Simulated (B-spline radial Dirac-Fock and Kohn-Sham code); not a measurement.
**X-ray emission lines of Th³⁸⁺**

System: thorium as Th³⁸⁺ in the configuration 1s2 2s2 2p6 3s2 3p6 3d10 4s2 4p6 4d10 4f6.

These are calculated numbers from a radial B-spline solver; the model is relaxed Dirac-Fock hole states (ΔSCF) with Breit and QED corrections and a finite nucleus. A line energy is the difference of two single-hole energies; the list is a selection of electric-dipole transitions between resolved j subshells. Electron correlation is not included.

```
 line  energy (eV)  wavelength (Å)
 K-N3     108852.8         0.11390
 K-N2     108624.4         0.11414
 K-M3     105630.9         0.11737
 K-M2     104838.7         0.11826
 K-L3      93351.4         0.13281
 K-L2      89957.6         0.13783
L1-N3      19678.7         0.63004
L1-N2      19450.2         0.63744
L2-N4      19149.8         0.64745
L2-N1      18507.9         0.66990
L1-M3      16456.8         0.75339
L2-M4      16225.7         0.76412
```
